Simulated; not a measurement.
Values are calculated unless marked as measured or tabulated.
Ag+, configuration [Kr] 4d10. Code: a radial shooting solver on a logarithmic mesh with Libxc functionals. Model: non-relativistic Kohn-Sham, exchange-only LDA, spin-polarised, spherical densities, point nucleus; relativity is left out, which matters for an element this heavy.

Normalised radial functions P(r) = r R(r), r in bohr:

r,3d,4s,4d
0.003583,0.0001,0.1161,0.0000
0.004072,0.0002,0.1288,0.0001
0.004666,0.0003,0.1433,0.0001
0.005345,0.0004,0.1586,0.0001
0.006124,0.0006,0.1747,0.0002
0.00696,0.0008,0.1901,0.0003
0.007975,0.0013,0.2066,0.0004
0.009136,0.0018,0.2225,0.0006
0.01047,0.0027,0.2371,0.0009
0.0119,0.0039,0.2488,0.0013
0.01363,0.0057,0.2579,0.0019
0.01562,0.0084,0.2622,0.0028
0.01789,0.0122,0.2601,0.0040
0.02033,0.0172,0.2507,0.0057
0.0233,0.0247,0.2310,0.0082
0.02669,0.0354,0.1994,0.0117
0.03058,0.0503,0.1547,0.0166
0.03475,0.0694,0.0997,0.0229
0.03982,0.0970,0.0278,0.0319
0.04562,0.1342,-0.0561,0.0441
0.05226,0.1836,-0.1483,0.0603
0.0594,0.2439,-0.2370,0.0799
0.06805,0.3252,-0.3249,0.1063
0.07796,0.4271,-0.3952,0.1391
0.08932,0.5512,-0.4351,0.1786
0.1015,0.6886,-0.4333,0.2217
0.1163,0.8543,-0.3796,0.2725
0.1333,1.0351,-0.2677,0.3260
0.1527,1.2219,-0.1012,0.3777
0.1735,1.3913,0.0920,0.4196
0.1988,1.5488,0.3106,0.4495
0.2278,1.6657,0.5069,0.4562
0.2609,1.7248,0.6392,0.4313
0.2966,1.7166,0.6712,0.3729
0.3398,1.6354,0.5836,0.2704
0.3893,1.4838,0.3677,0.1274
0.446,1.2761,0.0471,-0.0491
0.5069,1.0493,-0.3071,-0.2342
0.5807,0.8001,-0.6782,-0.4341
0.6653,0.5678,-0.9796,-0.6173
0.7622,0.3720,-1.1612,-0.7645
0.8663,0.2304,-1.2031,-0.8571
0.9925,0.1259,-1.1210,-0.9003
1.137,0.0617,-0.9453,-0.8892
1.303,0.0268,-0.7257,-0.8332
1.481,0.0109,-0.5200,-0.7513
1.696,0.0036,-0.3330,-0.6460
1.944,0.0010,-0.1932,-0.5335
2.227,0.0002,-0.1007,-0.4229
2.531,0.0000,-0.0490,-0.3267
2.899,0.0000,-0.0201,-0.2371
3.322,0.0000,-0.0071,-0.1630
3.806,0.0000,-0.0021,-0.1053
4.325,0.0000,-0.0006,-0.0655
4.955,0.0000,-0.0001,-0.0365

3d: eigenvalue -369.94 eV, 0 radial nodes, <r> = 0.346 bohr, 90 % of the charge inside 0.547 bohr. 4s: eigenvalue -94.252 eV, 3 radial nodes at r = 0.0417, 0.164, 0.454 bohr, <r> = 0.943 bohr, 90 % of the charge inside 1.37 bohr. 4d: eigenvalue -14.721 eV, 1 radial node at r = 0.430 bohr, <r> = 1.39 bohr, 90 % of the charge inside 2.24 bohr.

Timing: the run behind this needed 0.21 s (wall time) on one thread (processor not recorded).
